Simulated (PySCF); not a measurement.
## Ions at one geometry of [Y(CN)2]+

PySCF 2.14.0, RKS PBE0, Y def2-SVP with ECP28, C def2-SVP, N def2-SVP; non-relativistic Hamiltonian with scalar-relativistic core potentials where named; density fitting; no spin-orbit coupling; singlets restricted, open shells unrestricted. The geometry is relaxed for charge +1, singlet, vacuum:

```xyz
5

Y     0.0000    0.0000   -0.7070
C     1.8472    0.0000    0.5313
N     2.8588    0.0000    1.1161
C    -1.8472    0.0000    0.5313
N    -2.8588    0.0000    1.1161
```

Energies count from the relaxed state; an electron taken off or put on is at rest in vacuum. Charges and spins are Mulliken's.

| state | energy (eV) | spin squared | charge on Y1 (e) | spin on Y1 (e) | dipole about the centre of mass (D) |
| --- | --- | --- | --- | --- | --- |
| charge +1, singlet, vacuum | 0.00 | 0.00 | 1.56 | 0.00 | 8.81 |
| charge 0, doublet, vacuum | -7.11 | 0.75 | 0.79 | 1.04 | 6.30 |

Problem. What does the state charge +2, doublet, vacuum give?

Solution. energy (eV) 16.35, spin squared 0.77, charge on Y1 (e) 1.84, spin on Y1 (e) -0.01, dipole about the centre of mass (D) 4.67.

With an electron taken off (doublet) the charges change, summed by element, by Y +0.28 e, C +0.29 e, N +0.43 e. The vertical ionisation energy is 16.35 eV, against −ε(HOMO) = 14.27 eV of the relaxed state. The level lies 2.1 eV too high, as is usual for semilocal functionals and global hybrids, which keep a self-interaction error.

With an electron put on (doublet) the charges change, summed by element, by Y -0.77 e, C +0.02 e, N -0.25 e. The vertical electron affinity is 7.11 eV, against −ε(LUMO) = 8.73 eV of the relaxed state.

Open shells may have lower solutions than those found. Hard to converge, so the more doubtful: charge +2, doublet, vacuum.

Run times: 4 timed runs behind this (inputs of 5 atoms) took 1.8 to 20 s of wall time each, on 2 threads of Arm Neoverse V1. The hosts were shared, so the times are rough.
